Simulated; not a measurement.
One start relaxed at several levels (unnamed code in def2-TZVP with def2 ECPs; PBE unrestricted, r2SCAN unrestricted, B3LYP (VWN5) unrestricted, PBE0 unrestricted): HfBr4, multiplicity 1.

```xyz
5

Hf    -0.0001    -0.0114    -0.0141
Br     1.9441    -0.5277    -1.4353
Br     0.7471     0.3154     2.3802
Br    -1.0446     2.0680    -0.7971
Br    -1.6465    -1.8444    -0.1337
```
Charge 0, spin multiplicity 1.

Bonds are judged by distance (1.2 times the sum of covalent radii, 1.32 for bridging hydrogen, 1.5 where pieces are held stiffly; atoms across a flat four-ring of two O, N, S or halogen bridges, and doubly bridged s-block atoms, are not joined).

```json
[
 {"level": "PBE", "first stationary point": "minimum", "lowering from it (kcal/mol)": "0.0", "final structure": "same bonds, tetrahedral", "point group": "Td", "Br–Hf bonds (Å)": "2.484", "lowest mode (cm⁻¹)": "60", "rough cost (core-s, shared machine)": "400"},
 {"level": "r2SCAN", "first stationary point": "minimum", "lowering from it (kcal/mol)": "0.0", "final structure": "same bonds, tetrahedral", "point group": "Td", "Br–Hf bonds (Å)": "2.476", "lowest mode (cm⁻¹)": "62", "rough cost (core-s, shared machine)": "700"},
 {"level": "B3LYP (VWN5)", "first stationary point": "minimum", "lowering from it (kcal/mol)": "0.0", "final structure": "same bonds, tetrahedral", "point group": "Td", "Br–Hf bonds (Å)": "2.491", "lowest mode (cm⁻¹)": "62", "rough cost (core-s, shared machine)": "1000"},
 {"level": "PBE0", "first stationary point": "minimum", "lowering from it (kcal/mol)": "0.0", "final structure": "same bonds, tetrahedral", "point group": "Td", "Br–Hf bonds (Å)": "2.471", "lowest mode (cm⁻¹)": "61", "rough cost (core-s, shared machine)": "1000"}
]
```

No other multiplicity that converged ends lower. At the end point <S²> = 0.00. Spin–orbit coupling is left out, which matters for heavy atoms.
